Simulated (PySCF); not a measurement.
A PySCF script (with the pyscf-properties extension) for the NMR shieldings of SMILES FB(F)c1cccc(F)c1, C$_{6}$H$_{4}$BF$_{3}$, on a GFN2-xTB geometry:

```python
import basis_set_exchange as bse
import numpy as np
from pyscf import gto, dft
from pyscf.prop import nmr

atoms = """
F     2.908705    1.589779    0.006803
B     2.382375    0.380950    0.019793
F     3.270431   -0.594084    0.047487
C     0.847564    0.125190    0.005078
C     0.332193   -1.175870    0.019084
C    -1.031538   -1.405021    0.007797
C    -1.918617   -0.341903   -0.017574
C    -1.407978    0.945036   -0.031951
F    -2.264875    1.984368   -0.056651
C    -0.051071    1.196270   -0.021500
H     1.019838   -2.007217    0.039503
H    -1.410310   -2.415617    0.018880
H    -2.986456   -0.495178   -0.025681
H     0.309062    2.212824   -0.033234
"""
names = dict.fromkeys(["F", "B", "C", "H"], "pcSseg-1")
basis = {el: gto.basis.parse(bse.get_basis(n, elements=[el], fmt="nwchem")) for el, n in names.items()}
mol = gto.M(atom=atoms, basis=basis, charge=0, verbose=0)
mf = dft.RKS(mol, xc="PBE0")
mf.grids.level = 2
mf.grids.alignment = dft.numint.BLKSIZE   # the property module wants whole blocks of grid points
mf.conv_tol = 1e-9
mf.kernel()

calc = nmr.RKS(mf)   # GIAO
C = mf.mo_coeff
Co = C[:, mf.mo_occ > 0]
resp = mf.gen_response(singlet=True, hermi=2)
def vind(x):   # induced exchange potential for any number of trial vectors
    d = np.einsum("pi,xij,qj->xpq", C, 2 * x.reshape(-1, C.shape[1], Co.shape[1]), Co, optimize=True)
    return np.einsum("xpq,pi,qj->xij", resp(d - d.transpose(0, 2, 1)), C, Co, optimize=True).ravel()
mo1, _ = nmr.rhf.solve_mo1(calc, with_cphf=vind)
sigma = calc.kernel(mo1)
for i, s in enumerate(sigma):   # ppm
    w = np.linalg.eigvalsh((s + s.T) / 2)
    print("%2d %-2s iso %8.1f  s11 %8.1f  s22 %8.1f  s33 %8.1f" % (i, mol.atom_pure_symbol(i), w.mean(), *w))
```

**Question.** What does it print?

**Answer.** 
```
 0 F  iso    262.8  s11     97.8  s22    306.1  s33    384.5
 1 B  iso     76.3  s11     66.2  s22     77.8  s33     84.8
 2 F  iso    262.3  s11     96.6  s22    306.3  s33    384.1
 3 C  iso     54.6  s11    -38.6  s22     17.0  s33    185.5
 4 C  iso     48.4  s11    -65.3  s22     29.6  s33    180.9
 5 C  iso     51.5  s11    -56.1  s22     35.0  s33    175.7
 6 C  iso     59.1  s11    -29.7  s22     38.5  s33    168.6
 7 C  iso     14.5  s11    -72.6  s22     30.9  s33     85.3
 8 F  iso    285.8  s11    206.2  s22    298.0  s33    353.2
 9 C  iso     56.7  s11    -35.3  s22     36.1  s33    169.2
10 H  iso     23.7  s11     19.7  s22     23.1  s33     28.2
11 H  iso     23.9  s11     20.4  s22     24.6  s33     26.8
12 H  iso     24.1  s11     20.7  s22     24.3  s33     27.3
13 H  iso     23.8  s11     19.6  s22     23.1  s33     28.7
```

These numbers come from an equivalent density-fitted implementation of the same equations, which agrees with the script to about 0.01 ppm for H and up to a few tenths of a ppm for heavy atoms, so last digits may differ.

Size and cost of the density-fitted run: 190 basis functions, 90 s wall time (77 s CPU) on 1 thread of an Intel Xeon, shared host; peak memory 0.83 GiB.
